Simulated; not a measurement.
Reactions of CH₆FInOSi (`[CH3][In]([F])[O][SiH3]`).

Computed with an electronic-structure code on PBE0-D4/def2-TZVP structures; ΔE is electronic, products minus reactants. CCSD(T)/CBS is the MP2 limit (def2-TZVPP, def2-QZVPP) plus CCSD(T) − MP2 in def2-TZVPP, frozen cores. Elements past krypton have def2 core potentials. For In, Se, Te outer-core shells are correlated without core-valence functions, which leaves a few kJ/mol of doubt a bond. Scalar relativity is left out up to krypton. Each species was taken in one conformer, which may not be the lowest. Close contacts that the SMILES don't draw, and that count in the energies: H···Al 1.90 Å in `[SiH3][CH]1[AlH][SiH2]1`.

Order these by ΔE at CCSD(T)/CBS, lowest first. (An estimate is asked.)
A. `[CH3][In]([F])[O][SiH3]` + `N#CCF` → `[CH3][In]([F])[C]#N` + `FCO[SiH3]`
B. `[CH3][In]([F])[O][SiH3]` + H₂Te → `[CH3][In]([F])[TeH]` + `O[SiH3]`
C. `[CH3][In]([F])[O][SiH3]` + `N[SiH2]BF` → `N[SiH]([SiH3])BF` + `[CH3][In]([OH])[F]`
D. `[CH3][In]([F])[O][SiH3]` + `CC(=O)O[SiH3]` → `[F][In]([O][SiH3])[O][SiH3]` + `CC(C)=O`
E. `[CH3][In]([F])[O][SiH3]` + `[CH2]1[AlH][SiH2]1` → `[SiH3][CH]1[AlH][SiH2]1` + `[CH3][In]([OH])[F]`
F. `[CH3][In]([F])[O][SiH3]` + `CC(=O)O` → `CC(=O)O[SiH3]` + `[CH3][In]([OH])[F]`
G. `[CH3][In]([F])[O][SiH3]` + `C[SiH](N)O` → `C[Si](N)(O)[SiH3]` + `[CH3][In]([OH])[F]`
H. `[CH3][In]([F])[O][SiH3]` + `CB(Cl)[SeH]` → `[CH3][In]([F])[SeH]` + `CB(Cl)O[SiH3]`

H (-131.9 kJ/mol), B (-80.7 kJ/mol), D (+9.5 kJ/mol), F (+26.4 kJ/mol), A (+34.8 kJ/mol), E (+51.5 kJ/mol), C (+104.0 kJ/mol), G (+115.1 kJ/mol).

Largest T1 diagnostic: 0.016, for `[F][In]([O][SiH3])[O][SiH3]`.

Wall times of runs on species here (3 to 14 atoms): PBE0-D4/def2-TZVPP single point (21 runs), 0.25 to 9.5 s each on 2 to 4 threads, plus one NVIDIA H100 GPU for 2 of the runs; PBE0-D4/def2-TZVP vibrational analysis (18 runs), 1.5 s to 4.8 min each on 2 to 4 threads, plus one NVIDIA H100 GPU for one of the runs. They ran on various AMD EPYC and Arm Neoverse processors (where recorded). Some hosts and some GPUs were shared, so the times are rough. The program was a development build.
